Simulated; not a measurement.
Isolated molecules relaxed with PBE0-D4/def2-TZVP; ΔE leaves out vibrations. CCSD(T)/CBS adds triple-zeta CCSD(T) − MP2 to the extrapolated MP2 energy (def2 sets, frozen cores). Functionals use def2-TZVPP. For Ge outer-core shells are correlated without core-valence functions, which leaves a few kJ/mol of doubt a bond. Scalar relativity is left out up to krypton. Each species was taken in one conformer, which may not be the lowest.

`O/C([SiH3])=C/[SiH3]` + `[CH3][Ge][OH]` → `[CH3][Ge][O][SiH3]` + `C=C(O)[SiH3]`  (ligand exchange at the Si–C bond)

```tsv
level	ΔE (kcal/mol)
r2SCAN0-D4	-21.3
PBE0	-19.7
r2SCANh	-21.0
HF/CBS(def2)	-28.0
```

**Question.** What does CCSD(T)/CBS give? (Estimate.)

**Answer.** The calculation gave: -21.8 kcal/mol. The listed levels differ from it by 0.5, 2.1, 0.8, -6.2 kcal/mol.

**Question.** What do rigid-rotor, harmonic-oscillator terms from PBE0-D4/def2-TZVP frequencies (298.15 K, 1 bar) make of the CCSD(T)/CBS value? (Estimate.)

**Answer.** Computed: ΔZPE = 0.0 kcal/mol, ΔH = -21.4 kcal/mol, ΔS = 20 J/(mol·K), ΔG = -22.9 kcal/mol. Modes under 50 cm⁻¹ make the entropy rough.

Largest T1 diagnostic among the species: 0.014.

From PBE to PBE0 (25 % exact exchange), in def2-TZVPP and without D4, ΔE moves by −1.5 kcal/mol. The D4 term adds +1.0 kcal/mol with B3LYP and +0.6 kcal/mol with PBE0; it sums over pairs of atoms, weighted by their polarisabilities, and B3LYP, whose exchange is more repulsive, gets the larger term.

B3LYP here is the variant with VWN-RPA as its local correlation; programs differ in this.

CCSD(T)/CBS has its own doubt, a few kJ/mol and more with outer-core shells, so smaller differences from it don't rank the levels.

Wall times of runs on species here (7 to 13 atoms): PBE0-D4/def2-TZVPP single point (4 runs), 2.3 to 6.5 s each; r2SCAN0-D4/def2-TZVPP single point (4 runs), 3.4 to 10 s each; PBE0-D4/def2-TZVP relaxation (4 runs), 52 to 76 s each; PBE0-D4/def2-TZVP vibrational analysis (4 runs), 2.1 to 7.9 min each. They ran on 2 to 4 threads of Arm Neoverse V2 or Intel Xeon 6975P-C (where recorded). Some hosts were shared, so the times are rough. The program was a development build.
